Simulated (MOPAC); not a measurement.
MOPAC input (PM6):

```
PM6 PRECISE GNORM=0.05 LET XYZ GEO-OK AUX(PRECISION=9) THREADS=1
C3H2F2O

F     0.31620500 1    1.95607400 1    0.26513800 1
C    -0.10717300 1    0.71087400 1    0.09284800 1
C     0.41813500 1   -0.49801300 1   -0.05962800 1
F     1.57550800 1   -1.09698500 1   -0.12100700 1
O    -0.74651600 1   -1.22183700 1   -0.17428600 1
C    -1.46520100 1    0.07388500 1   -0.01331500 1
H    -2.07808400 1    0.04200200 1    0.88521200 1
H    -2.04976900 1    0.28042300 1   -0.90752800 1
```

Output:

```
 *******************************************************************************
 **                                                                           **
 **                              MOPAC v23.2.5                                **
 **                                                                           **
 *******************************************************************************
 ** MOPAC's Digital Object Identifier: https://doi.org/10.5281/zenodo.6511958 **
 **                                                                           **
 ** Please cite the open-source release paper for use of this MOPAC version:  **
 ** J. E. Moussa and J. J. P. Stewart (2026)                                  **
 ** MOPAC: An open-source semiempirical molecular orbital program             **
 ** J. Open Source Softw., 11(119), 8025, https://doi.org/10.21105/joss.08025 **
 *******************************************************************************

                              PM6 CALCULATION RESULTS

 *******************************************************************************
 *  PM6        - The PM6 Hamiltonian to be used
 *  GEO-OK     - OVERRIDE INTERATOMIC DISTANCE AND OTHER SAFETY CHECKS
 *  LET        - OVERRIDE SOME SAFETY CHECKS
 *  PRECISE    - TIGHTER CRITERIA TO BE USED
 *  XYZ        - CARTESIAN COORDINATE SYSTEM TO BE USED
 *  GNORM      - EXIT WHEN GRADIENT NORM DROPS BELOW 0.050
 *  AUX        - OUTPUT AUXILIARY INFORMATION
 *******************************************************************************
PM6 PRECISE GNORM=0.05 LET XYZ GEO-OK AUX(PRECISION=9) THREADS=1
 C3H2F2O

   ATOM   CHEMICAL          X               Y               Z
  NUMBER   SYMBOL      (ANGSTROMS)     (ANGSTROMS)     (ANGSTROMS)

     1       F          0.31620500  *   1.95607400  *   0.26513800  *
     2       C         -0.10717300  *   0.71087400  *   0.09284800  *
     3       C          0.41813500  *  -0.49801300  *  -0.05962800  *
     4       F          1.57550800  *  -1.09698500  *  -0.12100700  *
     5       O         -0.74651600  *  -1.22183700  *  -0.17428600  *
     6       C         -1.46520100  *   0.07388500  *  -0.01331500  *
     7       H         -2.07808400  *   0.04200200  *   0.88521200  *
     8       H         -2.04976900  *   0.28042300  *  -0.90752800  *

          CARTESIAN COORDINATES

    NO.       ATOM           X           Y           Z

     1         F          0.3162      1.9561      0.2651
     2         C         -0.1072      0.7109      0.0928
     3         C          0.4181     -0.4980     -0.0596
     4         F          1.5755     -1.0970     -0.1210
     5         O         -0.7465     -1.2218     -0.1743
     6         C         -1.4652      0.0739     -0.0133
     7         H         -2.0781      0.0420      0.8852
     8         H         -2.0498      0.2804     -0.9075

 General Reference for PM6:
 "Optimization of Parameters for Semiempirical Methods V: Modification of NDDO Approximations
 and Application to 70 Elements", J. J. P. Stewart, J. Mol. Mod., 13, 1173-1213 (2007)
 URL: https://link.springer.com/article/10.1007/s00894-007-0233-4

           Empirical Formula: C3 H2 O F2  =     8 atoms

      MOLECULAR POINT GROUP   :   Cs

      RHF CALCULATION, NO. OF DOUBLY OCCUPIED LEVELS = 17

          Geometry optimization using EF

          DIAGONAL MATRIX USED AS START HESSIAN

 CYCLE:     1  GRAD.:   119.589 HEAT: -73.86630
 CYCLE:     2  GRAD.:   586.256 HEAT: -30.50575
 CYCLE:     3  GRAD.:   172.217 HEAT: -62.36935
 CYCLE:     4  GRAD.:   262.625 HEAT: -69.85367
 CYCLE:     5  GRAD.:   264.489 HEAT: -55.32050
 CYCLE:     6  GRAD.:   276.134 HEAT: -61.10600
 CYCLE:     7  GRAD.:   417.158 HEAT: -51.14024
 CYCLE:     8  GRAD.:   176.507 HEAT: -69.88150
 CYCLE:     9  GRAD.:   172.928 HEAT: -65.52385
 CYCLE:    10  GRAD.:   143.310 HEAT: -71.21298
 CYCLE:    11  GRAD.:   514.181 HEAT: -51.22234
 CYCLE:    12  GRAD.:   129.090 HEAT: -71.03202
 CYCLE:    13  GRAD.:   250.451 HEAT: -61.99274
 CYCLE:    14  GRAD.:    42.345 HEAT: -75.67820
 CYCLE:    15  GRAD.:    55.502 HEAT: -74.54893
 CYCLE:    16  GRAD.:    13.454 HEAT: -76.24238
 CYCLE:    17  GRAD.:     8.631 HEAT: -76.27639
 CYCLE:    18  GRAD.:     2.180 HEAT: -76.30445
 CYCLE:    19  GRAD.:     4.115 HEAT: -76.29979
 CYCLE:    20  GRAD.:     1.304 HEAT: -76.30523
 CYCLE:    21  GRAD.:     1.222 HEAT: -76.30530
 CYCLE:    22  GRAD.:     0.106 HEAT: -76.30607
 CYCLE:    23  GRAD.:     0.103 HEAT: -76.30607
 CYCLE:    24  GRAD.:     0.006 HEAT: -76.30608

     GRADIENT =  0.00632 IS LESS THAN CUTOFF =  0.05000

 -------------------------------------------------------------------------------
 PM6 PRECISE GNORM=0.05 LET XYZ GEO-OK AUX(PRECISION=9) THREADS=1
 C3H2F2O

     GEOMETRY OPTIMISED USING EIGENVECTOR FOLLOWING (EF).
     SCF FIELD WAS ACHIEVED

                              PM6 CALCULATION
                                                       MOPAC v23.2.5 Linux

          FINAL HEAT OF FORMATION =        -76.30608 KCAL/MOL =    -319.26463 KJ/MOL

          COSMO AREA              =        107.32 SQUARE ANGSTROMS
          COSMO VOLUME            =         90.53 CUBIC ANGSTROMS

          GRADIENT NORM           =          0.00632          =       0.00223 PER ATOM
          IONIZATION POTENTIAL    =          9.899223 EV
          HOMO LUMO ENERGIES (EV) =         -9.899  0.061
          NO. OF FILLED LEVELS    =         17
          MOLECULAR WEIGHT        =         92.0450         POINT GROUP:  Cs

          MOLECULAR DIMENSIONS (Angstroms)

            Atom       Atom       Distance
            H     7    F     4     3.97768
            O     5    F     1     3.38521
            H     8    H     7     1.78354

          SCF CALCULATIONS        =         25

   ATOM   CHEMICAL          X               Y               Z
  NUMBER   SYMBOL      (ANGSTROMS)     (ANGSTROMS)     (ANGSTROMS)

     1       F          0.29991088  *   1.96157070  *   0.26560403  *
     2       C         -0.10700097  *   0.73313518  *   0.09582598  *
     3       C          0.45307471  *  -0.48921559  *  -0.05790514  *
     4       F          1.57192435  *  -1.13359546  *  -0.12593681  *
     5       O         -0.73688796  *  -1.23228323  *  -0.17552324  *
     6       C         -1.48080079  *   0.09353551  *  -0.01094415  *
     7       H         -2.08799728  *   0.04122873  *   0.89713310  *
     8       H         -2.05927141  *   0.28284795  *  -0.91955180  *

                             CARTESIAN COORDINATES

   1    F        0.299910884     1.961570697     0.265604035
   2    C       -0.107000971     0.733135184     0.095825981
   3    C        0.453074710    -0.489215592    -0.057905139
   4    F        1.571924347    -1.133595460    -0.125936811
   5    O       -0.736887965    -1.232283227    -0.175523237
   6    C       -1.480800788     0.093535508    -0.010944147
   7    H       -2.087997279     0.041228732     0.897133097
   8    H       -2.059271414     0.282847947    -0.919551800

           Empirical Formula: C3 H2 O F2  =     8 atoms

      MOLECULAR POINT GROUP   :   Cs

                  EIGENVALUES
 -43.48387 -42.82618 -32.84416 -26.62878 -24.57684 -20.48675 -18.87529 -18.58440
 -18.47994 -17.41479 -17.39801 -16.27828 -15.84166 -14.08670 -13.78196 -12.50432
  -9.89922   0.06113   0.73171   1.85563   2.00894   2.59125   3.21846   4.21833
   4.61270   4.70157

              NET ATOMIC CHARGES AND DIPOLE CONTRIBUTIONS

  ATOM NO.   TYPE          CHARGE      No. of ELECS.   s-Pop       p-Pop
    1          F          -0.055643        7.0556     1.96675     5.08890
    2          C          -0.148210        4.1482     1.11310     3.03511
    3          C           0.310109        3.6899     1.11910     2.57079
    4          F          -0.065804        7.0658     1.96590     5.09990
    5          O          -0.360572        6.3606     1.89480     4.46577
    6          C          -0.009102        4.0091     1.12527     2.88383
    7          H           0.164611        0.8354     0.83539
    8          H           0.164611        0.8354     0.83539
 DIPOLE           X         Y         Z       TOTAL
 POINT-CHG.    -1.764     0.970     0.101     2.016
 HYBRID         0.376    -0.282    -0.032     0.471
 SUM           -1.388     0.687     0.069     1.551

          ATOMIC ORBITAL ELECTRON POPULATIONS

     Atom    s        px        py        pz
    1  F   1.96675   1.89464   1.23569   1.95857
    2  C   1.11310   0.93876   0.86525   1.23110
    3  C   1.11910   0.75921   0.85626   0.95532
    4  F   1.96590   1.37545   1.76751   1.95693
    5  O   1.89480   1.27008   1.32269   1.87300
    6  C   1.12527   0.98002   0.76555   1.13826
    7  H   0.83539
    8  H   0.83539

 **********************
 *                    *
 * JOB ENDED NORMALLY *
 *                    *
 **********************

 == MOPAC DONE ==
```

The geometry given is a B3LYP-D3(BJ)/def2-TZVP minimum.
